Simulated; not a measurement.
Reactions of `N[AsH][GaH2]`.

Calculated with an electronic-structure code (gas phase, PBE0-D4/def2-TZVP geometries, no zero-point term in ΔE). CCSD(T)/CBS adds triple-zeta CCSD(T) − MP2 to the extrapolated MP2 energy (def2 sets, frozen cores). This one scheme is used for every species. Functionals use def2-TZVPP. Elements past krypton have def2 core potentials. For As, Ga, Te outer-core shells are correlated without core-valence functions, which leaves a few kJ/mol of doubt a bond. Scalar relativity is left out up to krypton. One conformer a species, not always the lowest.

| reaction | HF/CBS(def2) (kcal/mol) | B2PLYP (kcal/mol) | PBE-D4 (kcal/mol) | CCSD(T)/CBS(def2) (kcal/mol) |
| --- | --- | --- | --- | --- |
| `N[AsH][GaH2]` + HCl → `[Cl][GaH2]` + `N[AsH2]` | -25.9 | -20.2 | -16.7 | -18.7 |
| `N[AsH][GaH2]` + CH₃NH₂ → `CN[AsH]N` + `[GaH3]` | 14.6 | 16.3 | 17.9 | 17.0 |
| `N[AsH][GaH2]` + H₂O → `N[AsH]O` + `[GaH3]` | 5.9 | 8.7 | 11.3 | 11.8 |
| `N[AsH][GaH2]` + H₂ → `[GaH2][AsH2]` + NH₃ | -22.8 | -18.7 | -16.8 | -18.5 |
| `N[AsH][GaH2]` + `BBC` → `CB[BH][GaH2]` + `N[AsH2]` | 10.9 | 9.4 | 7.6 | 9.0 |
| `N[AsH][GaH2]` + `CCS` → `CC[S][GaH2]` + `N[AsH2]` | -12.9 | -12.1 | -11.2 | -12.5 |
| `N[AsH][GaH2]` + `CC` → `CC[AsH]N` + `[GaH3]` | 16.8 | 18.5 | 19.9 | 17.9 |
| `N[AsH][GaH2]` + H₂Te → `N[AsH][TeH]` + `[GaH3]` | -4.2 | -3.5 | -3.8 | -2.9 |
| `N[AsH][GaH2]` + `CB[SiH3]` → `C[B]([SiH3])[GaH2]` + `N[AsH2]` | 15.6 | 14.5 | 12.8 | 13.3 |
| `N[AsH][GaH2]` + `CC[SiH3]` → `[SiH3]C[CH2][GaH2]` + `N[AsH2]` | 19.4 | 17.0 | 16.3 | 14.7 |

Largest T1 diagnostic: 0.014, for `CB[BH][GaH2]`.

Wall-clock times of runs on species here (2 to 13 atoms): PBE-D4/def2-TZVPP single point (24 runs), 0.1 to 3.7 s each; PBE0-D4/def2-TZVPP single point (24 runs), 0.05 to 4.8 s each; CCSD(T)/def2-TZVPP single point (24 runs), 0.1 s to 4.9 min each; PBE0-D4/def2-TZVP vibrational analysis (23 runs), 0.15 s to 3.8 min each. They ran on 2 to 4 threads of various AMD EPYC, Arm Neoverse and Intel Xeon processors (where recorded). Some hosts were shared, and the program was a development build.
